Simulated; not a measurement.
Consider the redistribution: `O[SiH2]OP` + `C[SiH](F)BS` → `PBS` + `C[SiH](F)O[SiH2]O`.

Computed with an electronic-structure code on PBE0-D4/def2-TZVP structures; ΔE is electronic, products minus reactants. CBS: MP2 limit from def2 TZ/QZ plus the TZ coupled-cluster correction, frozen cores. DFT in def2-TZVPP. Each species was taken in one conformer, which may not be the lowest.

Task: Is it downhill or uphill in electronic energy at CCSD(T)/CBS, and by how much? (An estimate is asked.)

Result: the program gave: Downhill: ΔE = -1.96 eV.

Task: What do these levels give: B2PLYP, r2SCAN, PBE0, HF/def2-TZVPP, SCS-MP2/def2-TZVPP, MP2/CBS(def2)? (Best estimate.)

Result: Computed: B2PLYP -1.96, r2SCAN -2.01, PBE0 -1.92, HF/def2-TZVPP -1.99, SCS-MP2/def2-TZVPP -1.97, MP2/CBS(def2) -2.04 eV.

Largest T1 diagnostic among the species: 0.016.

From PBE to PBE0 (25 % exact exchange), in def2-TZVPP and without D4, ΔE moves by −0.07 eV.

Wall-clock times of runs on species here: PBE0-D4/def2-TZVP vibrational analysis (3 runs), 1.9 to 2.2 min each. They ran on 2 to 4 threads of Arm Neoverse V2 or Intel Xeon at 2.5 GHz (where recorded). Some shared hosts; development build.
